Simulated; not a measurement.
Reactions of AlBH4O2 (`B[O][AlH][OH]`).

Calculated with an electronic-structure code (gas phase, PBE0-D4/def2-TZVP geometries, no zero-point term in ΔE). CCSD(T)/CBS is the MP2 limit (def2-TZVPP, def2-QZVPP) plus CCSD(T) − MP2 in def2-TZVPP, frozen cores. This one scheme is used for every species. DFT in def2-TZVPP. Each species was taken in one conformer, which may not be the lowest. Close contacts that the SMILES don't draw, and that count in the energies: F···Al 2.04 Å in `[OH][AlH][S]BF`; H···Al 1.99 Å in `B[NH][AlH][Cl]`.

```
                                                                     reaction  PBE0-D4 (kJ/mol)
                            `B[O][AlH][OH]` + `FBS` → `[OH][AlH][S]BF` + `BO`                 7
              `B[O][AlH][OH]` + `BCN[SiH3]` → `[OH][AlH][CH2]N[SiH3]` + `BOB`                41
                               `B[O][AlH][OH]` + H₂O → `[OH][AlH][OH]` + `BO`                -1
      `B[O][AlH][OH]` + `[NH2][AlH][Cl]` → `B[NH][AlH][Cl]` + `[OH][AlH][OH]`                15
           `B[O][AlH][OH]` + `SC[SiH]1CN1` → `B[O][AlH][CH2]S` + `O[SiH]1CN1`                41
`B[O][AlH][OH]` + `[OH][Al]([OH])[F]` → `B[O][Al]([OH])[F]` + `[OH][AlH][OH]`                 5
                      `B[O][AlH][OH]` + `N#COCF` → `BOC#N` + `[OH][AlH][O]CF`                 5
                             `B[O][AlH][OH]` + CH₃SH → `C[S][AlH][OH]` + `BO`                21
   `B[O][AlH][OH]` + `F[SiH2]N[SiH3]` → `BN([SiH3])[SiH2]F` + `[OH][AlH][OH]`                24
                               `B[O][AlH][OH]` + H₂S → `[OH][AlH][SH]` + `BO`                15
```

Question: Give the CCSD(T)/CBS values in the same order. (Estimate.)

Answer: The calculation gave: 10, 43, 2, 20, 42, 4, 4, 29, 22, 24 kJ/mol.

Largest T1 diagnostic: 0.016, for `BOC#N`.

Wall-clock times of runs on species here (3 to 13 atoms): PBE0-D4/def2-TZVPP single point (25 runs), 0.2 to 5.5 s each on 2 to 4 threads; PBE0-D4/def2-TZVP vibrational analysis (20 runs), 0.8 s to 2.9 min each on 2 to 4 threads, plus one NVIDIA H100 GPU for one of the runs. They ran on various AMD EPYC, Arm Neoverse and Intel Xeon processors (where recorded). Some hosts and some GPUs were shared, and the program was a development build.
